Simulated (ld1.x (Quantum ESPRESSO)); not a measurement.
Which change was made? (Ho, PAW)

Ho (Z = 67), PAW, made with ld1.x (Quantum ESPRESSO) 7.5 (PBE, scalar-relativistic). Core [Kr] 4d10 4f10, reference 5s2 5p6 5d1 6s1.5 6p0 (charge +0.5). Waves: 5s (bound): rcut 1.85, rcutus 2.05 bohr; 6s (bound): rcut 1.85, rcutus 2.05 bohr; 5p (bound): rcut 1.95, rcutus 2.05 bohr; 6p (bound, empty): rcut 1.95, rcutus 2.05 bohr; 5d (bound): rcut 3.00, rcutus 3.20 bohr; 5d channel at 1.75 Ry: rcut 3.00, rcutus 3.20 bohr. Local part: all-electron potential smoothed inside 3.05 bohr (lloc = -1). Core correction: a·sin(br)/r model core, default radius (ld1.x builds one for every PAW set, though the input has nlcc=.false.). Augmentation charge: PSQ, inside the norm-conserving radii.

Cutoffs, loose and tight: the cutoffs (Ry, on a coarse ladder) from which the occupation-weighted sum of valence levels, in a spherical-Bessel basis at the reference potential, stays within 10 and 1 mRy of its value at 400 Ry. They do not see the model core or the augmentation charge, which bear on the density cutoff. Test errors are all-electron minus pseudo excitation energies from the reference, over the configurations 5s2 5p6 5d1 6s2 6p0; 5s2 5p6 5d1 6s1 6p0; 5s2 5p6 5d1 6s0 6p0; 5s2 5p6 5d2 6s0 6p0; 5s2 5p5 5d1 6s2 6p0; 5s1 5p6 5d1 6s2 6p0; 5s2 5p6 5d1.5 6s1.5 6p0; variants that change the core or the reference have their own tests. The largest error is taken over the tests solved by every variant that gives reliable tests at all, those not shown here included: 5s2 5p5 5d1 6s2 6p0; 5s2 5p6 5d1 6s1 6p0; 5s2 5p6 5d1 6s2 6p0; 5s2 5p6 5d1.5 6s1.5 6p0; 5s2 5p6 5d2 6s0 6p0.

The base gives: outcome: generated; cutoff, loose: 21 Ry; cutoff, tight: 35 Ry; bound ghosts: none; largest test error (meV): -221.

Question: After one change the result is: outcome: generated; cutoff, loose: 18 Ry; cutoff, tight: 35 Ry; bound ghosts: none; largest test error (meV): -44 over the solved tests; 2 of 7 tests not solved or not reliable. Which change was it?
A. reference 5s2 5p6 5d2 6s1 6p0
B. waves 5s (bound): rcut 1.38, rcutus 1.46 bohr; 6s (bound): rcut 1.38, rcutus 1.46 bohr
C. type ultrasoft; local potential all-electron potential smoothed inside 1.90 bohr (lloc = -1); core correction none; augmentation built from norm-conserving waves at rcut, not smoothed further

Answer: A. The others give: waves 5s (bound): rcut 1.38, rcutus 1.46 bohr; 6s (bound): rcut 1.38, rcutus 1.46 bohr → outcome: failed: new_paw_hamiltonian: negative rho | type ultrasoft; local potential all-electron potential smoothed inside 1.90 bohr (lloc = -1); core correction none; augmentation built from norm-conserving waves at rcut, not smoothed further → outcome: failed: the pseudo-atom did not reach self-consistency.

Timing: 4 timed runs behind this (2 unconverged or failed) lasted 0.14 to 7.1 s of wall time each, on one thread (processor not recorded).
